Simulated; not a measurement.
A geometry optimisation was started from the structure below. Diboron tetrafluoride (intended: SMILES FB(F)B(F)F), torsions set: F1-B2-B4-F5 = 60 deg.

```xyz
6

F     -1.5567    -1.0398     0.4826
B     -0.8570    -0.0575    -0.0416
F     -1.6134     0.8357    -0.6417
B      0.8566     0.0545     0.0437
F      1.6742    -0.8510    -0.4499
F      1.4963     1.0580     0.6069
```
Charge 0, spin multiplicity 1.

Describe the outcome of relaxing it with B3LYP (VWN5)/def2-TZVP, restricted.

After 28 energy evaluations the energy has fallen by 1.44 kcal/mol and the intended bonds are there. The end point (D2d): very flat minimum (lowest mode 12 cm⁻¹; its symmetry is not resolved). The set torsions now read 90°.

Final geometry:
```xyz
6

F     -1.5372    -0.8857     0.7290
B     -0.8570    -0.0550    -0.0433
F     -1.5572     0.6865    -0.8853
B      0.8570     0.0552     0.0432
F      1.6385    -0.7101    -0.7002
F      1.4559     0.9090     0.8566
```

Bonds are judged by distance (1.2 times the sum of covalent radii, 1.32 for bridging hydrogen, 1.5 where pieces are held stiffly; atoms across a flat four-ring of two O, N, S or halogen bridges, and doubly bridged s-block atoms, are not joined).
